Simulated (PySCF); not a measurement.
Correlation energy of At(2+) (astatine, charge +2)

[Xe] 4f14 5d10 6s2 6p3, high-spin 4S determinant. Calculation: PySCF 2.14, in aug-cc-pVTZ-DK3 (9s8p6d3f, 84 functions); scalar relativity by spin-free X2C-1e. Frozen: [Xe] 4f14 5d10; 5 electrons correlated.

MP2 pair energies summed by pair of shells (mhartree):

```
 pair  energy  share (%)
6s-6p  -34.83       66.0
6p-6p  -11.83       22.4
6s-6s   -6.08       11.5
```

Total MP2 correlation energy: -52.74 mhartree.

Same-spin part -14.66 and opposite-spin part -38.08 mhartree; SCS-MP2 scales them by 1/3 and 6/5 to -50.59 mhartree.

Spin-orbit coupling is strong in this species, so the high-spin LS determinant is a model state.
